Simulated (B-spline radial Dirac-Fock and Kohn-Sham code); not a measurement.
Cm⁺: scattering cross sections and density moments

System: the Cm⁺ ion, [Rn] 5f7 7s1 7p1 (not the ground configuration).

Method: relativistic Hartree-Fock (Dirac-Fock) wave functions, averaged over the configuration. Computed with an atomic code on a B-spline grid.

```
Sum of ⟨r⟩                          : 56.17 bohr
Sum of ⟨r²⟩                         : 90.41 bohr²
Sum of ⟨1/r⟩                        : 850.31 per bohr
Langevin diamagnetic susceptibility : -71.6 × 10⁻⁶ cm³/mol
Lamb shielding (α²/3)Σ⟨1/r⟩         : 15090 ppm
```

Coherent scattering is the Thomson cross section weighted by f₀², without anomalous dispersion; incoherent scattering is Klein-Nishina weighted by S. The Lamb formula is the non-relativistic shielding expression. Electron correlation is left out.

| hν (keV) | coherent (b) | incoherent (b) | incoherent per electron (b) |
| --- | --- | --- | --- |
| 1 | 5768 | 1.451 | 0.0153 |
| 2 | 5295 | 3.722 | 0.0392 |
| 5 | 3842 | 9.779 | 0.103 |
| 10 | 2382 | 17.17 | 0.181 |
| 30 | 696.8 | 31.36 | 0.330 |
| 50 | 338.8 | 36.41 | 0.383 |
| 200 | 33.68 | 35.25 | 0.371 |
| 1000 | 1.675 | 19.81 | 0.208 |

Incoherent scattering overtakes coherent scattering between 50 and 200 keV.
